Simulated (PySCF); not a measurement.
Zn(Me) (CH₃Zn), SMILES [CH3][Zn+], charge +1. Heavy atoms are numbered as in [Zn+:1][CH3:2]. Hydrogens are named by the atom that carries them.

Geometry optimised at r2SCAN-D4/def2-TZVP. The spin state was assumed, not searched. The isomer is the one that the SMILES or the coordinates give; other isomers of the formula were not compared.

Method: r2SCAN/def2-TZVPD in PySCF.

Mulliken values depend strongly on the basis, most of all with diffuse functions as here. ESP charges are fitted to the potential on shells at 1.4 to 2.0 van der Waals radii. Atomic charges (e), one atom of each kind:

| atom | meta-Löwdin | Mulliken | IAO | ESP fit |
|---|---|---|---|---|
| Zn1 | 1.02 | 0.67 | 1.09 | 1.08 |
| C2 (CH3) | -0.56 | -0.10 | -0.72 | -1.48 |
| H on C2 | 0.18 | 0.14 | 0.21 | 0.47 |
